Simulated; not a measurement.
The numbers below are computed, except where a source is named.
Fm50+, configuration [Kr] 4d10 4f4 (the NIST ground configuration). Level of theory: scalar-relativistic Kohn-Sham, PBEsol, spin-polarised, spherical densities, finite nucleus; open shells are filled with parallel spins first (spin-orbit coupling, left out, can overturn this in heavy ions); Fermi nuclear charge, rms radius 5.89 fm (estimated from 0.836 A^(1/3) + 0.57 fm) (a radial shooting solver on a logarithmic mesh with Libxc functionals).

X-ray form factor f0, the Fourier transform of the density (f0(0) = 50):

sin(theta)/lambda (1/angstrom),f0 (electrons)
0.05,49.956
0.1,49.826
0.15,49.610
0.2,49.310
0.25,48.929
0.3,48.468
0.4,47.325
0.5,45.915
0.6,44.278
0.8,40.505
1,36.380
1.25,31.259
1.5,26.649
2,19.868

Run time: the run behind this took 0.22 s of wall time on one thread (processor not recorded).
